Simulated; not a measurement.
Harmonic frequencies (cm⁻¹) at PBE0-D4/def2-TZVP from the program: 99, 189, 203, 236, 295, 297, 312, 418, 544, 559, 584, 745, 809, 923, 1089, 1094, 1126, 1168, 1200, 1283, 1302, 1389, 1418, 1452, 1475, 1482, 1486, 1501, 1514, 1986, 2010, 2962, 2977, 2980, 3018, 3050, 3118, 3123, 3130.

Each molecule was computed in one conformer, which needn't be the lowest.

(1) Which molecule is it?
A. `C[CH2][Ga]([OH])[F]`
B. `CC[N](C)[GaH2]`
C. `[SiH3][O][GaH][SH]`
D. `C=[CH][Ga]([F])[F]`

Results:

(1) B.

Wall-clock times of runs on species here: PBE0-D4/def2-TZVP vibrational analysis (4 runs), 58 s to 3.1 min each. They ran on 2 to 4 threads of various AMD EPYC, Arm Neoverse and Intel Xeon processors, plus one NVIDIA H100 GPU for one of the runs. Shared hosts and GPUs; development build.
